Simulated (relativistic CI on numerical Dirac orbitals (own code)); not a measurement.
## Electric-dipole lines of Cn⁴²⁺

These numbers are calculated, not measured: Dirac-Coulomb-Breit CI, orbitals from a KLI potential per configuration, QED by a radiative potential, unscaled Slater integrals (own radial code, finite nucleus).

Configurations in the expansion (outside the closed core [Kr] 4d10 4f14): 5s2 5p6 5d2, 5s2 5p6 5d 5f, 5s2 5p5 5d3, 5s2 5p6 5d 5g, 5s2 5p6 5d 6s, 5s2 5p5 5d2 5f, 5s 5p6 5d3, 5s2 5p6 5f 6s, 5s2 5p5 5d2 5g, 5s2 5p6 5d 6p, 5s 5p6 5d2 5f, 5s2 5p6 5f2, 5s2 5p5 5f3, 5s2 5p6 6s2, 5s2 5p5 5f 6s2, 5s2 5p6 5f 6p, 5s2 5p5 5f2 6p. Double excitations out of closed p, d and f shells are left out; levels of such configurations are missing from the list, as are those of other unlisted configurations, and high levels can miss mixing partners. These lack a partner that the ground configuration has and come out too high: 5s2 5p5 5d2 5g, 5s 5p6 5d2 5f.

| λ vac (Å) | Lower | Upper | A (s⁻¹) | log gf | S velocity/length |
| --- | --- | --- | --- | --- | --- |
| 27.774 | 5s2 5p6 5d2 3F_2 [1] | 5s2 5p5 5d3 3D°_1 [155] | 1.19e+13 | 0.61 | 0.89 |
| 28.711 | 5s2 5p6 5d2 3F_2 [1] | 5s2 5p5 5d3 3F°_2 [129] | 7.83e+12 | 0.68 | 0.88 |
| 45.344 | 5s2 5p6 5d2 3F_2 [1] | 5s2 5p6 5d 5f 3G°_3 [71] | 4.77e+12 | 1.01 | 0.89 |
| 46.272 | 5s2 5p6 5d2 3F_3 [3] | 5s2 5p6 5d 5f 3F°_3 [89] | 1.91e+12 | 0.63 | 0.87 |
| 46.288 | 5s2 5p6 5d2 3F_3 [3] | 5s2 5p6 5d 5f 3G°_4 [88] | 3.27e+12 | 0.98 | 0.90 |
| 46.566 | 5s2 5p6 5d2 3P_2 [4] | 5s2 5p6 5d 5f 3D°_2 [91] | 2.73e+12 | 0.65 | 0.88 |
| 46.598 | 5s2 5p6 5d2 1G_4 [6] | 5s2 5p6 5d 5f 1H°_5 [93] | 4.22e+12 | 1.18 | 0.92 |
| 46.850 | 5s2 5p5 5d3 3F°_3 [13] | 5s2 5p5 5d2 5f 3G_4 [139] | 3.06e+12 | 0.96 | 0.92 |
| 46.852 | 5s2 5p6 5d2 3P_2 [4] | 5s2 5p6 5d 5f 3F°_3 [89] | 2.45e+12 | 0.75 | 0.87 |
| 47.122 | 5s2 5p6 5d2 1G_4 [6] | 5s2 5p6 5d 5f 3G°_4 [88] | 1.48e+12 | 0.65 | 0.83 |
| 47.727 | 5s2 5p6 5d2 3F_2 [1] | 5s2 5p6 5d 5f 3F°_2 [57] | 2.51e+12 | 0.63 | 0.89 |
| 51.601 | 5s2 5p6 5d2 3F_4 [7] | 5s2 5p6 5d 5f 3G°_5 [99] | 2.87e+12 | 1.10 | 0.94 |
| 51.826 | 5s2 5p6 5d2 1D_2 [8] | 5s2 5p6 5d 5f 1F°_3 [100] | 3.12e+12 | 0.94 | 0.86 |
| 52.064 | 5s2 5p6 5d2 3F_4 [7] | 5s2 5p6 5d 5f 3F°_4 [96] | 3.25e+12 | 1.07 | 0.82 |
| 52.206 | 5s2 5p6 5d2 1D_2 [8] | 5s2 5p6 5d 5f 3P°_2 [98] | 2.64e+12 | 0.73 | 0.91 |
| 52.539 | 5s2 5p6 5d2 1G_4 [6] | 5s2 5p5 5d3 1F°_3 [76] | 1.43e+12 | 0.62 | 0.89 |
| 52.785 | 5s2 5p6 5d2 3F_4 [7] | 5s2 5p5 5d3 3D°_3 [95] | 2.45e+12 | 0.85 | 0.89 |
| 52.993 | 5s2 5p6 5d2 3F_3 [3] | 5s2 5p5 5d3 3D°_2 [72] | 1.54e+12 | 0.51 | 0.83 |
| 53.412 | 5s2 5p6 5d2 1G_4 [6] | 5s2 5p5 5d3 1G°_4 [74] | 1.80e+12 | 0.84 | 0.77 |
| 54.221 | 5s2 5p6 5d2 1G_4 [6] | 5s2 5p6 5d 5f 3H°_5 [70] | 8.11e+11 | 0.59 | 0.81 |

Terms are leading LS components. Brackets give the number of a level in order of energy, since labels repeat. The list gives strong lines, with weight on those to low levels, among the lowest 200 of 2049 levels, so that lines to higher ones, which can be the strongest, are missing. Levels whose partners in the same complex of configurations lie outside the list can be far off, and so can their lines. Rates are taken at the computed energies, electric ones in the length gauge. A velocity-to-length ratio far from 1 marks an uncertain rate.

At this charge energies of transitions that change n are usually good to better than 1 %, and those within a shell (Δn = 0) to a few per cent.

LS names give the leading component of a level, which can be under half, so a name can repeat, a term be missing and a line seem to break the LS rules.

Time and hardware: the calculation behind this took 2.2 s of wall time on one thread of Arm Neoverse V1. The host was shared with other jobs, which can slow a run.
